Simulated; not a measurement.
Compare A (`FC1C=N[SiH2]1`) with its isomer B (`FC1=C[SiH2]N1`).

Computed with an electronic-structure code on PBE0-D4/def2-TZVP structures; ΔE is electronic, products minus reactants. CCSD(T)/CBS is the MP2 limit (def2-TZVPP, def2-QZVPP) plus CCSD(T) − MP2 in def2-TZVPP, frozen cores. DFT in def2-TZVPP. B3LYP here is the variant with VWN-RPA as its local correlation; programs differ in this.

Problem. Which is lower in electronic energy at CCSD(T)/CBS, and by how much? (Estimate.)

Solution. Computed: B, by 13.9 kcal/mol.

Problem. Give E(B) − E(A) in kcal/mol with B2PLYP, BLYP-D4, LDA (SPW92), MP2/def2-TZVPP, PBE0-D4, CCSD(T)/def2-SVP, B3LYP-D4. (Estimate.)

Solution. Computed: B2PLYP -14.2, BLYP-D4 -13.3, LDA (SPW92) -20.7, MP2/def2-TZVPP -15.7, PBE0-D4 -16.3, CCSD(T)/def2-SVP -13.1, B3LYP-D4 -14.1. None reverses the order clearly.

Problem. Does the order hold for the free energy at 298.15 K (harmonic terms from PBE0-D4)? (Estimate.)

Solution. Computed: Yes: G(B) − G(A) = -13.2 kcal/mol.

Largest T1 diagnostic: 0.013.

From BLYP to BHLYP (50 % exact exchange), in def2-TZVPP and without D4, E(B) − E(A) moves by −1.2 kcal/mol. In def2-TZVPP, CCSD(T) changes the Hartree–Fock value by −1.4 kcal/mol (the triples alone add −0.2 kcal/mol) and MP2 changes it by −3.7 kcal/mol.

Wall-clock times of runs on species here (9 atoms): BLYP-D4/def2-TZVPP single point (2 runs), 2.2 to 3.1 s each; CCSD(T)/def2-SVP single point (2 runs), 4.6 to 4.9 s each; PBE0-D4/def2-TZVP relaxation (2 runs), 33 to 37 s each; PBE0-D4/def2-TZVP vibrational analysis (2 runs), 2.4 to 3 min each. They ran on 2 threads of AMD EPYC 7B13 or Arm Neoverse V1. The hosts were shared, and the program was a development build.
